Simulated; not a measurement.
## Reading a saddle point

A first-order saddle point of C4H13SSn, doublet, PBE0-D4/def2-TZVP, with one imaginary mode of 407i cm⁻¹:

H1  (-1.865, 0.365, 1.412)
C2  (-0.832, -0.875, 1.421)
Sn3  (0.447, -0.166, -0.137)
C4  (-0.732, 0.018, -1.915)
C5  (1.238, 1.724, 0.477)
C6  (2.022, -1.598, -0.426)
S7  (-2.830, 1.437, 1.364)
H8  (-0.543, -0.794, 2.467)
H9  (-1.542, -1.680, 1.241)
H10  (-1.191, -0.938, -2.168)
H11  (-1.516, 0.759, -1.755)
H12  (-0.109, 0.339, -2.751)
H13  (1.904, 2.124, -0.288)
H14  (0.417, 2.426, 0.634)
H15  (1.797, 1.618, 1.408)
H16  (2.684, -1.262, -1.226)
H17  (2.605, -1.709, 0.490)
H18  (1.605, -2.568, -0.698)
H19  (-3.561, 0.778, 0.451)
(Å)

Basis: def2-TZVPP and def2-QZVPP; cores frozen in the correlated methods; orbitals are unrestricted. Filled d shells of the heavier atoms are correlated. Core potentials replace the inner electrons of the atoms past krypton. The def2 sets are not built for correlating such inner shells, so the correlated values are less sure here. Extrapolation: Hartree–Fock as exp(−7.88 √X), correlation as X^−2.97.

(1) Which contacts change along the imaginary mode, and what lies on either side? (A judgement: the text doesn't fix the answer.)

(2) Which side is lower, and how far does the saddle lie above each? (To be estimated.)

The T1 diagnostic stays at or below 0.013. ⟨S²⟩ of the unrestricted Hartree–Fock references: 0.76 to 0.78 (a pure state has 0.75).

## Answers

(1) By the calculation: The step is C₄H₁₂Sn ([CH3][Sn]([CH3])([CH3])[CH3]) + HS → C₄H₁₁Sn ([CH2][Sn]([CH3])([CH3])[CH3]) + H₂S, with the molecules in contact on both sides. Shortening one way: H1–S7; lengthening the same way: H1–C2.
```json
{"pair": "H1–S7", "one side (Å)": "2.79", "saddle (Å)": "1.44", "other side (Å)": "1.35"}
{"pair": "H1–C2", "one side (Å)": "1.09", "saddle (Å)": "1.61", "other side (Å)": "2.27"}
```

(2) Computed: The side with H1–C2 short is lower by 0.551 eV; the saddle lies 0.699 eV above it and 0.147 eV above the other (CCSD(T) at an estimated basis limit (MP2 extrapolated from triple and quadruple zeta, plus CCSD(T) − MP2 in triple zeta); electronic energies).

Labels in which every atom is bracketed show which atoms are joined, not bond orders.

For scale, one of the runs: CCSD(T)/def2-TZVPP, 398 basis functions, launched by `dft run in.yaml --threads 4 --pin off --events-out ev --progress --plain --max-ram 66560MiB --backend cuda --devices 0, --max-vram 37GiB`. The run took 2.3 min on 4 CPU threads of an AMD EPYC 7R13 and a share of one NVIDIA H100 (shared host), with 1.8 GiB of host memory at its peak.
